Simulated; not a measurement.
Species: Rf3+. Configuration: [Rn] 5f14 7s1. All-electron calculation, scalar-relativistic Kohn-Sham, SOGGA, spin-unpolarised, spherical densities, finite nucleus; Fermi nuclear charge, rms radius 5.95 fm (estimated from 0.836 A^(1/3) + 0.57 fm). Program: a radial shooting solver on a logarithmic mesh with Libxc functionals.

Radial electron density D(r) = 4 pi r^2 rho(r):

r (bohr)   D(r) (e/bohr)
0.0007808          32.78
0.000909           39.02
0.001067           46.60
0.001252           55.31
0.001469           65.16
0.001724           76.10
0.002023           88.02
0.002374           100.6
0.002786           113.6
0.003243           125.6
0.003806           137.2
0.004466           147.0
0.005241           154.0
0.006151           157.4
0.007218           156.8
0.00847            152.5
0.00994            145.8
0.01157            139.3
0.01358            135.3
0.01594            137.4
0.0187             147.9
0.02195            166.1
0.02575            187.9
0.03022            205.9
0.03547            212.5
0.04129            205.0
0.04845            187.1
0.05686            171.1
0.06672            170.0
0.0783             186.1
0.09189            205.4
0.1078             206.7
0.1265             182.7
0.1473             152.0
0.1729             137.4
0.2029             147.5
0.2381             158.9
0.2794             144.7
0.3278             107.2
0.3847             72.86
0.4515             59.37
0.5256             59.49
0.6168             57.82
0.7238             48.80
0.8494             37.06
0.9968             27.18
1.17               19.57
1.373              13.25
1.611              8.027
1.875              4.447
2.201              2.202
2.583              1.085
3.031             0.5476
3.557             0.2581
4.174            0.09995
4.898            0.02846
5.748           0.005478
6.691          0.0007526

D(r) has 5 maxima, at r = 0.00650, 0.0352, 0.100, 0.240, 0.551 bohr, and minima at 0.0140, 0.0621, 0.173, 0.477 bohr, inside which lie 1.79, 10.63, 30.22, 63.23 electrons.

Time and hardware: the calculation behind this took 0.26 s of wall time on one thread (processor not recorded).
